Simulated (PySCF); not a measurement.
How methods differ on the ionisation energy of Hs⁷⁴⁺

Hs⁷⁴⁺ [Ar] 3d10 4s2 4p4 [4p1/2^2 4p3/2^2, M_J = 2] → Hs⁷⁵⁺ [Ar] 3d10 4s2 4p3 [4p1/2^2 4p3/2^1, M_J = 3/2], as a difference of total energies. Calculation: PySCF 2.14, in an uncontracted even-tempered set (15 s from 16 bohr⁻², ratio 2.8; 14 p from 21 bohr⁻², ratio 2.8; 9 d from 37 bohr⁻², ratio 2.8; 4 f from 86 bohr⁻², ratio 3); the two-component X2C-1e Hamiltonian. Correlated levels: [Ne] frozen; the 70 highest virtual spinors dropped. "Screened" scales the spin-orbit matrix elements by Boettger's factors to mimic the two-electron term; Breit and QED terms are absent.

```json
{"method": "GHF (screened spin-orbit)", "ionisation energy (eV)": "5874.2"}
{"method": "GMP2 (screened spin-orbit)", "ionisation energy (eV)": "5875.1"}
```

Breit and QED terms and the two-electron picture change are absent.

The labels give the starting determinants; with spin-orbit coupling the two ends relaxed to ⟨J²⟩ = 6.00, ⟨L²⟩ = 3.65, ⟨S²⟩ = 1.69 and ⟨J²⟩ = 3.75, ⟨L²⟩ = 2.91, ⟨S²⟩ = 1.71.

For comparison: 5880 ± 90 eV (theoretical estimate listed by NIST; NIST Atomic Spectra Database, ionization energies).
